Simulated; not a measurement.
Input (FCI/STO-3G):

Input:
```yaml
crystal:
  periodic: [false, false, false]
  atoms:
    - {symbol: Cl, position_ang: [-0.00000000, -0.00000000, -1.61347186]}
    - {symbol: B, position_ang: [0.00000000, 0.00000000, 0.00000000]}
    - {symbol: Cl, position_ang: [0.00000000, 0.00000000, 1.61347186]}
basis:
  gaussian:
    orbitals: STO-3G
total_charge: 1
magnetization: {spin_polarized: false}
correlation: {method: fci, electrons: outside_noble_gas}
```

Output:

```
WARN dft: RAYON_NUM_THREADS=1 ignored (pool sized by the plan → 1); use --threads N
Functional definition: HF
integrals: 0.00 GiB planned
387 factors; integrals over basis functions are off by at most 3.7e-8 eV
mean field: 0.07 GiB planned
mean field evaluation 1: about -25392.4336 eV, gradient 2.9e1 eV
mean field evaluation 2: about -25392.4417 eV, gradient 2.9e1 eV
mean field evaluation 4: about -25395.8357 eV, gradient 1.0e0 eV
mean field evaluation 8: about -25395.8399 eV, gradient 3.8e-6 eV
mean field -25395.83986807 eV, -933.2799012329 hartree, gradient 1.8e-6 eV, S^2 0.000000; 0 other end points of the search recorded, 0 dependent functions left out
11 core orbitals not correlated
reference -25395.83986807 eV, -933.2799012329 hartree; 8, 8 occupied and 4, 4 virtual orbitals, 387 factors
configuration interaction: 0.04 GiB planned
state -25398.31674789 eV, -933.3709248877 hartree
Total energy: -25398.31674789 eV, -933.3709248877 hartree
```
